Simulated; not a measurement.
The gradient vanishes at this geometry of Sn2H2.

```xyz
4

Sn     0.0000     0.0000    -1.4717
Sn     0.0000     0.0000     1.4717
H      1.2137     0.0000     0.0000
H     -1.2137     0.0000     0.0000
```
Charge 0, spin multiplicity 1.

Minimum or saddle, according to PBE/def2-TZVP with def2 ECPs, restricted?

First-order saddle, 460i cm⁻¹. Modes (cm⁻¹): 460i, 176, 1142, 1284, 1326, 1329. The lowest imaginary mode moves mainly H4, H3. Stepping along it and relaxing lowers the energy by 5.91 kcal/mol: the network is kept, and the end is three-dimensional, 5 bonds (2 H with 2 neighbours, 2 Sn with 3 neighbours) (that point against this one: Sn–Sn 2.78 against 2.94 Å; H–Sn 1.97 against 1.91 Å; sorted bond angles differing by up to 12°; H–Sn–Sn–H torsions 109° against 180°), and the point group is then C2v (minimum). Spin–orbit coupling is left out, which matters for heavy atoms.
